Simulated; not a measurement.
Reaction (ligand exchange at a Ge–C bond): `C=[CH][GeH2][OH]` + H₂Se → `[OH][GeH2][SeH]` + `C=C`

Program: an electronic-structure code. Geometries: PBE0-D4/def2-TZVP. ΔE: electronic, gas phase. CBS: MP2 limit from def2 TZ/QZ plus the TZ coupled-cluster correction, frozen cores. This one scheme is used for every species. For Ge, Se outer-core shells are correlated without core-valence functions, which leaves a few kJ/mol of doubt a bond. Scalar relativity is left out up to krypton. One conformer a species, not always the lowest.

```
           species  CCSD(T)/CBS(def2) energy (Eh)
`C=[CH][GeH2][OH]`                    -2230.99421
              H₂Se                    -2401.89790
 `[OH][GeH2][SeH]`                    -4554.43903
             `C=C`                      -78.48111
```

Task: Work out ΔE.

Result: ΔE = (-4554.43903) + (-78.48111) − (-2230.99421) − (-2401.89790) = -0.02803 Eh = -0.76 eV.

Largest T1 diagnostic among the species: 0.012.

In def2-TZVPP, CCSD(T) changes the Hartree–Fock value by +0.11 eV (the triples alone add +0.01 eV) and MP2 changes it by +0.08 eV.

Wall-clock times of runs on species here (3 to 10 atoms): PBE0-D4/def2-TZVPP single point (4 runs), 0.5 to 4.4 s each; CCSD(T)/def2-TZVPP single point (4 runs), 1.4 s to 2.4 min each. They ran on 2 to 4 threads of various AMD EPYC and Arm Neoverse processors. The hosts were shared with other jobs. The program was a development build.
